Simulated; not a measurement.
Question: Method: scalar-relativistic Kohn-Sham, LB94 model potential, spin-polarised, spherical densities, finite nucleus; Fermi nuclear charge, rms radius of each element as measured or else 0.836 A^(1/3) + 0.57 fm; computed with a radial shooting solver on a logarithmic mesh with Libxc functionals. Response by self-consistent Sternheimer equations with the Hartree and adiabatic LDA kernel, the relativistic mass of each level held fixed and spin-orbit coupling left out. For heavy and open-shell atoms this level of theory can miss by tens of per cent. Rank Pb2+, Tl+, Ra8+, At5+, Po4+, Hg, Bi3+, Fr7+, Rn6+ (NIST ground configurations) by static dipole polarisability, largest first.

Answer: Hg 27.73, Tl+ 17.16, Pb2+ 11.90, Bi3+ 8.796, Po4+ 6.784, At5+ 5.390, Rn6+ 4.381, Fr7+ 3.624, Ra8+ 3.040 bohr^3.

Run times: 9 timed runs behind this took 3 to 8.1 s of wall time each (median 3.5 s), on one thread (processor not recorded).
